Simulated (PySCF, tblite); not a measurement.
Isomers of C18H12

All values: TDA PBE0/6-31G*, gas phase, PySCF SCF with an in-house response code, fitting set def2-universal-JFIT up to Ne and JKFIT beyond, grid level 1 (kernel 0), vertical, one conformer each, geometries GFN2-xTB; core orbitals frozen in the response, virtual orbitals above 1.5 Eh left out for most members. The lowest 6 to 8 singlets were sought, and the brightest is taken among them. The runs took 0.3 to 3 CPU minutes each on shared server CPUs. Energies are electronic, without zero-point or thermal terms, against the lowest isomer listed.

Some members have small gaps, where a closed-shell solution may not be the ground state.

Rank these isomers by DFT energy, most stable first.
A. c1ccc2c(c1)ccc1c3ccccc3ccc21
B. c1ccc2c(c1)ccc1ccc3ccccc3c12
C. c1ccc2cc3cc4ccccc4cc3cc2c1
D. C=c1ccc2cc(=C)c3c(c2c1)C=C1C=CC=C13

A (0.0 kcal/mol), B (6.0 kcal/mol), C (11.3 kcal/mol), D (98.1 kcal/mol).

Give energies, gaps and lowest singlets for all.


```json
{"isomer": "c1ccc2c(c1)ccc1ccc3ccccc3c12", "DFT energy / kcal/mol": "6.0", "GFN2-xTB energy / kcal/mol": "3.8", "HOMO-LUMO gap / eV": "4.59", "S1 / eV": "3.81", "f(S1)": "0.000"}
{"isomer": "c1ccc2cc3cc4ccccc4cc3cc2c1", "DFT energy / kcal/mol": "11.3", "GFN2-xTB energy / kcal/mol": "8.5", "HOMO-LUMO gap / eV": "3.04", "S1 / eV": "2.82", "f(S1)": "0.098"}
{"isomer": "c1ccc2c(c1)ccc1c3ccccc3ccc21", "DFT energy / kcal/mol": "0.0", "GFN2-xTB energy / kcal/mol": "0.0", "HOMO-LUMO gap / eV": "4.62", "S1 / eV": "3.97", "f(S1)": "0.008"}
{"isomer": "C=c1ccc2cc(=C)c3c(c2c1)C=C1C=CC=C13", "DFT energy / kcal/mol": "98.1", "GFN2-xTB energy / kcal/mol": "85.0", "HOMO-LUMO gap / eV": "2.17", "S1 / eV": "1.43", "f(S1)": "0.009"}
```

Hardware used for the timed run behind this: one thread of Arm Neoverse N1. The host was shared with other jobs.
